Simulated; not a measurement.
Relaxation of Ti2H8 (start arrangement: direct bond, ends eclipsed). Method: PBE0-D3(BJ)/def2-TZVP, restricted.

Input:
```yaml
crystal:
  periodic: [false, false, false]
  atoms:
    - { symbol: Ti, position_ang: [0.0, 0.0, -1.6] }
    - { symbol: Ti, position_ang: [0.0, 0.0, 1.6] }
    - { symbol: H, position_ang: [1.8449, 0.0, -2.0943] }
    - { symbol: H, position_ang: [0.0, 1.8449, -2.0943] }
    - { symbol: H, position_ang: [-1.8449, 0.0, -2.0943] }
    - { symbol: H, position_ang: [0.0, -1.8449, -2.0943] }
    - { symbol: H, position_ang: [1.8449, 0.0, 2.0943] }
    - { symbol: H, position_ang: [0.0, 1.8449, 2.0943] }
    - { symbol: H, position_ang: [-1.8449, 0.0, 2.0943] }
    - { symbol: H, position_ang: [0.0, -1.8449, 2.0943] }
basis:
  gaussian: { orbitals: def2-TZVP }
hamiltonian:
  xc: pbe0
  dispersion: d3bj
magnetization:
  spin_polarized: false
relax:
  f_tol: 0.004
  max_steps: 150
  escape_saddle: false
```

Output:

```
[...]
relax step  37: F+E_penalty+E_count = -46343.92825459 eV  Δ(F+E_penalty+E_count) = -1.177e-1 eV  max|allowed force component| = 4.894e-1 eV/Å  Δτ_max = 0.1969 Å  (39 SCF iters, accepted)
these checks for a lower state are left out or cut short: starts, cluster_reference, orbital_swaps, neighbouring_geometries, increment
integrals: 0.11 GiB planned
1282 factors; integrals over basis functions are off by at most 9.3e-4 eV
mean field: 0.76 GiB planned
mean field evaluation 384: about -46343.8054 eV, gradient 1.2e-5 eV
mean field -46343.80536904 eV, -1703.1034343526 hartree, gradient 1.2e-5 eV, S^2 0.000000; 0 other end points of the search recorded, 0 dependent functions left out
the calculation of the forces begins
reference -46343.80541686 eV, -1703.1034361102 hartree; 26, 26 occupied and 112, 112 virtual orbitals, 1282 factors
relax step  38: F+E_penalty+E_count = -46344.00599266 eV  Δ(F+E_penalty+E_count) = -7.774e-2 eV  max|allowed force component| = 2.471e-1 eV/Å  Δτ_max = 0.0851 Å  (39 SCF iters, accepted)
these checks for a lower state are left out or cut short: starts, cluster_reference, orbital_swaps, neighbouring_geometries, increment
integrals: 0.11 GiB planned
1282 factors; integrals over basis functions are off by at most 8.5e-4 eV
mean field: 0.76 GiB planned
mean field -46343.94443320 eV, -1703.1085448664 hartree, gradient 1.6e-5 eV, S^2 0.000000; 0 other end points of the search recorded, 0 dependent functions left out
the calculation of the forces begins
reference -46343.94448085 eV, -1703.1085466175 hartree; 26, 26 occupied and 112, 112 virtual orbitals, 1282 factors
relax step  39: F+E_penalty+E_count = -46344.14457428 eV  Δ(F+E_penalty+E_count) = -1.386e-1 eV  max|allowed force component| = 4.225e-1 eV/Å  Δτ_max = 0.1953 Å  (44 SCF iters, accepted)
these checks for a lower state are left out or cut short: starts, cluster_reference, orbital_swaps, neighbouring_geometries, increment
integrals: 0.11 GiB planned
1282 factors; integrals over basis functions are off by at most 8.4e-4 eV
mean field: 0.76 GiB planned
mean field -46344.04391074 eV, -1703.1122005984 hartree, gradient 2.7e-5 eV, S^2 0.000000; 0 other end points of the search recorded, 0 dependent functions left out
the calculation of the forces begins
reference -46344.04395768 eV, -1703.1122023235 hartree; 26, 26 occupied and 112, 112 virtual orbitals, 1282 factors
relax step  40: F+E_penalty+E_count = -46344.24361636 eV  Δ(F+E_penalty+E_count) = -9.904e-2 eV  max|allowed force component| = 4.604e-1 eV/Å  Δτ_max = 0.1947 Å  (43 SCF iters, accepted)
these checks for a lower state are left out or cut short: starts, cluster_reference, orbital_swaps, neighbouring_geometries, increment
integrals: 0.11 GiB planned
1282 factors; integrals over basis functions are off by at most 8.4e-4 eV
mean field: 0.76 GiB planned
mean field -46344.13336423 eV, -1703.1154879537 hartree, gradient 2.9e-5 eV, S^2 0.000000; 0 other end points of the search recorded, 0 dependent functions left out
the calculation of the forces begins
reference -46344.13341112 eV, -1703.1154896769 hartree; 26, 26 occupied and 112, 112 virtual orbitals, 1282 factors
relax step  41: F+E_penalty+E_count = -46344.33199913 eV  Δ(F+E_penalty+E_count) = -8.838e-2 eV  max|allowed force component| = 2.236e-1 eV/Å  Δτ_max = 0.1940 Å  (37 SCF iters, accepted)
these checks for a lower state are left out or cut short: starts, cluster_reference, orbital_swaps, neighbouring_geometries, increment
integrals: 0.11 GiB planned
1282 factors; integrals over basis functions are off by at most 8.2e-4 eV
mean field: 0.76 GiB planned
mean field evaluation 416: about -46344.0711 eV, gradient 1.8e-5 eV
mean field -46344.07111974 eV, -1703.1132005107 hartree, gradient 1.9e-5 eV, S^2 0.000000; 0 other end points of the search recorded, 0 dependent functions left out
the calculation of the forces begins
reference -46344.07116602 eV, -1703.1132022115 hartree; 26, 26 occupied and 112, 112 virtual orbitals, 1282 factors
relax step  42: F+E_penalty+E_count = -46344.26981672 eV  Δ(F+E_penalty+E_count) = +6.218e-2 eV  max|allowed force component| = 7.597e-1 eV/Å  Δτ_max = 0.1031 Å  (36 SCF iters, rejected (line search))
these checks for a lower state are left out or cut short: starts, cluster_reference, orbital_swaps, neighbouring_geometries, increment
integrals: 0.11 GiB planned
1282 factors; integrals over basis functions are off by at most 8.5e-4 eV
mean field: 0.76 GiB planned
mean field -46344.15507638 eV, -1703.1162858605 hartree, gradient 2.7e-5 eV, S^2 0.000000; 0 other end points of the search recorded, 0 dependent functions left out
the calculation of the forces begins
reference -46344.15512311 eV, -1703.1162875777 hartree; 26, 26 occupied and 112, 112 virtual orbitals, 1282 factors
relax step  43: F+E_penalty+E_count = -46344.35384991 eV  Δ(F+E_penalty+E_count) = -2.185e-2 eV  max|allowed force component| = 1.604e-1 eV/Å  Δτ_max = 0.0495 Å  (36 SCF iters, accepted)
these checks for a lower state are left out or cut short: starts, cluster_reference, orbital_swaps, neighbouring_geometries, increment
integrals: 0.11 GiB planned
1282 factors; integrals over basis functions are off by at most 8.3e-4 eV
mean field: 0.76 GiB planned
mean field -46344.15823264 eV, -1703.1164018510 hartree, gradient 2.3e-5 eV, S^2 0.000000; 0 other end points of the search recorded, 0 dependent functions left out
the calculation of the forces begins
reference -46344.15827926 eV, -1703.1164035642 hartree; 26, 26 occupied and 112, 112 virtual orbitals, 1282 factors
relax step  44: F+E_penalty+E_count = -46344.35747412 eV  Δ(F+E_penalty+E_count) = -3.624e-3 eV  max|allowed force component| = 3.018e-2 eV/Å  Δτ_max = 0.0199 Å  (36 SCF iters, accepted)
these checks for a lower state are left out or cut short: starts, cluster_reference, orbital_swaps, neighbouring_geometries, increment
integrals: 0.11 GiB planned
1282 factors; integrals over basis functions are off by at most 8.4e-4 eV
mean field: 0.76 GiB planned
mean field -46344.15882027 eV, -1703.1164234458 hartree, gradient 2.1e-5 eV, S^2 0.000000; 0 other end points of the search recorded, 0 dependent functions left out
the calculation of the forces begins
reference -46344.15886692 eV, -1703.1164251601 hartree; 26, 26 occupied and 112, 112 virtual orbitals, 1282 factors
relax step  45: F+E_penalty+E_count = -46344.35790455 eV  Δ(F+E_penalty+E_count) = -4.304e-4 eV  max|allowed force component| = 4.385e-3 eV/Å  Δτ_max = 0.0083 Å  (30 SCF iters, accepted)
these checks for a lower state are left out or cut short: starts, cluster_reference, orbital_swaps, neighbouring_geometries, increment
integrals: 0.11 GiB planned
1282 factors; integrals over basis functions are off by at most 8.4e-4 eV
mean field: 0.76 GiB planned
mean field -46344.15883403 eV, -1703.1164239514 hartree, gradient 2.2e-5 eV, S^2 0.000000; 0 other end points of the search recorded, 0 dependent functions left out
the calculation of the forces begins
reference -46344.15888067 eV, -1703.1164256655 hartree; 26, 26 occupied and 112, 112 virtual orbitals, 1282 factors
relax step  46: F+E_penalty+E_count = -46344.35792362 eV  Δ(F+E_penalty+E_count) = -1.908e-5 eV  max|allowed force component| = 1.182e-3 eV/Å  Δτ_max = 0.0029 Å  (29 SCF iters, accepted)
integrals: 0.11 GiB planned
1282 factors; integrals over basis functions are off by at most 8.4e-4 eV
mean field: 0.76 GiB planned
mean field evaluation 448: about -46343.3843 eV, gradient 2.0e1 eV
mean field -46344.15883403 eV, -1703.1164239514 hartree, gradient 2.2e-5 eV, S^2 0.000000; 1 other end points of the search recorded, 0 dependent functions left out
the calculation of the forces begins
reference -46344.15888067 eV, -1703.1164256655 hartree; 26, 26 occupied and 112, 112 virtual orbitals, 1282 factors
Total energy: -46344.35797026 eV, -1703.1237420731 hartree
Atom 0 at    -0.018150    -0.536645    -1.063002 Å, force     0.001083     0.000970    -0.000383 eV/Å
Atom 1 at     0.018191     0.536664     1.063012 Å, force    -0.001182    -0.000987     0.000236 eV/Å
Atom 2 at     1.165622     0.227550    -1.939963 Å, force    -0.000316    -0.000852    -0.000929 eV/Å
Atom 3 at     0.012723     1.245422    -0.672657 Å, force     0.000557     0.000632     0.000887 eV/Å
Atom 4 at    -1.408420     0.141056    -0.003450 Å, force    -0.000310    -0.000877    -0.000694 eV/Å
Atom 5 at    -0.077646    -1.334957    -2.577320 Å, force    -0.000236    -0.000449    -0.000371 eV/Å
Atom 6 at     1.408478    -0.141099     0.003515 Å, force     0.000343     0.001012     0.000575 eV/Å
Atom 7 at     0.077501     1.334939     2.577364 Å, force     0.000289     0.000400     0.000291 eV/Å
Atom 8 at    -1.165648    -0.227533     1.939870 Å, force     0.000411     0.000857     0.001060 eV/Å
Atom 9 at    -0.012650    -1.245397     0.672630 Å, force    -0.000640    -0.000708    -0.000671 eV/Å
Dipole moment:     0.000023     0.000008     0.000047 e Å
```

Vibrations at the relaxed geometry, end of the output:

```
Atom 2 at     1.165622     0.227550    -1.939963 Å, force    -0.000283    -0.000772    -0.000695 eV/Å
Atom 3 at     0.012723     1.245422    -0.672657 Å, force     0.000476     0.000656     0.000781 eV/Å
Atom 4 at    -1.408420     0.141056    -0.003450 Å, force    -0.000408    -0.000795    -0.000614 eV/Å
Atom 5 at    -0.077646    -1.334957    -2.577320 Å, force    -0.000293    -0.000458    -0.000368 eV/Å
Atom 6 at     1.408478    -0.141099     0.003515 Å, force     0.000443     0.000931     0.000495 eV/Å
Atom 7 at     0.077500     1.334939     2.577364 Å, force     0.000346     0.000409     0.000289 eV/Å
Atom 8 at    -1.165648    -0.227533     1.939870 Å, force     0.000380     0.000778     0.000825 eV/Å
Atom 9 at    -0.012650    -1.245397     0.672630 Å, force    -0.000560    -0.000731    -0.000565 eV/Å
Dipole moment:     0.000024     0.000009     0.000046 e Å
Vibrations: 276.84 316.14 422.90 426.58 494.73 504.43 519.08 580.77 644.17 716.06 876.66 955.45 990.96 1011.54 1012.85 1297.36 1407.91 1433.37 1471.01 1484.03 1689.89 1698.00 1788.03 1788.85 cm⁻¹, zero-point energy 1.475883 eV
```

Outcome: the atoms rearrange to a network that is three-dimensional, 13 bonds (4 H with 2 neighbours, 2 Ti with 7 neighbours); minimum. Another start of this set ends 10.88 kJ/mol lower at this level (three-dimensional, 12 bonds (3 H with 2 neighbours, 1 Ti with 6 neighbours, 1 Ti with 7 neighbours); Cs). Bonds are judged by distance (1.2 times the sum of covalent radii, 1.32 for bridging hydrogen, 1.5 where pieces are held stiffly; atoms across a flat four-ring of two O, N, S or halogen bridges, and doubly bridged s-block atoms, are not joined).
